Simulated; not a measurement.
Basis sets compared for [Cr(C6H5Me)2]+ (C14H16Cr⁺). Total charge 1; doublet. Geometry PBE-D4/def2-SVP. The program on 2 threads of AMD EPYC 7R13 on a shared host and a share (18 GiB) of an NVIDIA H100 80GB HBM3; times are rough, and most runs start from earlier orbitals.

```xyz
31

Cr    0.007    0.183   -0.065
C    -2.068    0.038    0.546
C    -3.268   -0.596   -0.099
C    -1.228   -0.707    1.437
C    -0.087   -0.107    2.053
C     0.241    1.253    1.779
C    -0.578    2.007    0.886
C    -1.719    1.402    0.277
H    -4.159   -0.439    0.546
H    -3.492   -0.145   -1.085
H    -3.140   -1.688   -0.225
H    -1.432   -1.776    1.601
H     0.576   -0.716    2.685
H     1.154    1.696    2.199
H    -0.295    3.034    0.614
H    -2.306    1.972   -0.458
C     2.053   -0.452   -0.400
C     3.222   -0.619    0.528
C     1.143   -1.533   -0.646
C     0.031   -1.377   -1.528
C    -0.199   -0.128   -2.176
C     0.690    0.963   -1.935
C     1.802    0.799   -1.055
H     4.103   -0.972   -0.050
H     3.505    0.335    1.011
H     3.021   -1.373    1.314
H     1.271   -2.478   -0.098
H    -0.686   -2.201   -1.654
H    -1.090    0.014   -2.803
H     0.482    1.948   -2.375
H     2.443    1.663   -0.826
```

Single mean-field runs in def2-TZVP are fitted with def2-universal-jkfit.

```json
{"level": "PBE-D4/def2-SVP", "functions": "307", "energy (Eh)": "-1586.0392", "HOMO (eV)": "-8.79", "LUMO (eV)": "-7.59", "wall time": "3.2 s"}
{"level": "PBE0-D4/def2-SVP", "functions": "307", "energy (Eh)": "-1586.0868", "HOMO (eV)": "-9.67", "LUMO (eV)": "-5.77", "wall time": "3.6 s"}
```

**Question.** Estimate the rows for PBE-D4/def2-TZVP (with forces), PBE0-D4/def2-TZVP.

**Answer.** 
```
                         level  functions  energy (Eh)  HOMO (eV)  LUMO (eV)  wall time
PBE-D4/def2-TZVP (with forces)        575   -1586.7514      -8.76      -7.54      4.8 s
             PBE0-D4/def2-TZVP        575   -1586.7904      -9.59      -5.70      4.3 s
```
